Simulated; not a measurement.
Reactions of C2H6GeSi, SMILES `[SiH3][C]1=[CH][GeH2]1`.

Gas-phase electronic energies from the program, PBE0-D4/def2-TZVP geometries. CBS: MP2 limit from def2 TZ/QZ plus the TZ coupled-cluster correction, frozen cores. This one scheme is used for every species, atoms too. Functionals use def2-TZVPP. Open shells (•) are unrestricted, without spin–orbit coupling. Spin–orbit coupling would lower the free atoms: a little for C, Si; clearly for Ge. For Br, Ga, Ge outer-core shells are correlated without core-valence functions, so the limit isn't a true one: a few kJ/mol of doubt a bond, and 10 to 20 or more in all where bonds break to atoms. Scalar relativity is left out up to krypton. Each species was taken in one conformer, which may not be the lowest.

```
                                                                                             reaction  CCSD/CBS(def2) (kJ/mol)  PBE-D4 (kJ/mol)
                                                   `[SiH3][C]1=[CH][GeH2]1` → 2 C• + Ge• + 6 H• + Si•                     3277             3355
      `[SiH3][C]1=[CH][GeH2]1` + `[CH2]1[NH][GeH2]1` → `[SiH3][CH]1[NH][GeH2]1` + `[CH]1=[CH][GeH2]1`                       19               21
                         `[SiH3][C]1=[CH][GeH2]1` + `CS[Si]O` → `CS[Si]O[SiH3]` + `[CH]1=[CH][GeH2]1`                      -70              -55
                                    `[SiH3][C]1=[CH][GeH2]1` + HBr → `[SiH3]Br` + `[CH]1=[CH][GeH2]1`                      -69              -62
                               `[SiH3][C]1=[CH][GeH2]1` + `NC=O` → `O=CN[SiH3]` + `[CH]1=[CH][GeH2]1`                      -29              -17
                                            `[SiH3][C]1=[CH][GeH2]1` → `[CH]1=[CH][GeH2]1` + `[SiH2]`                      256              263
                                       `[SiH3][C]1=[CH][GeH2]1` + CH₃OH → `CO[C]1=[CH][GeH2]1` + SiH₄                       69               47
    `[SiH3][C]1=[CH][GeH2]1` + `[OH][Ga]([Cl])[Cl]` → `[SiH3][O][Ga]([Cl])[Cl]` + `[CH]1=[CH][GeH2]1`                      -76              -57
                                                    `[SiH3][C]1=[CH][GeH2]1` → `C1=[CH][GeH2][SiH2]1`                     -117             -123
`[SiH3][C]1=[CH][GeH2]1` + `[OH][GeH]([OH])[Cl]` → `[OH][Ge]([OH])([SiH3])[Cl]` + `[CH]1=[CH][GeH2]1`                        4               -6
```

Problem. Give the CCSD(T)/CBS values in the same order. (An estimate is asked.)

Solution. The program gave: 3331, 18, -67, -67, -27, 261, 67, -73, -116, 4 kJ/mol.

Largest T1 diagnostic: 0.016, for `NC=O`.

Wall-clock times of runs on species here (2 to 11 atoms): PBE-D4/def2-TZVPP single point (19 runs), 0.3 to 4.5 s each on 2 to 4 threads; PBE0-D4/def2-TZVPP single point (19 runs), 0.25 to 6 s each on 2 to 4 threads; PBE0-D4/def2-TZVP relaxation (19 runs), 1.3 to 51 s each on 2 to 4 threads; CCSD(T)/def2-TZVPP single point (19 runs), 0.35 s to 5.5 min each on 2 to 4 threads, plus one NVIDIA H100 GPU for 2 of the runs; PBE0-D4/def2-TZVP vibrational analysis (16 runs), 0.9 s to 3.6 min each on 2 to 4 threads. They ran on various AMD EPYC, Arm Neoverse and Intel Xeon processors (where recorded). Some hosts and some GPUs were shared with other jobs. The program was a development build.
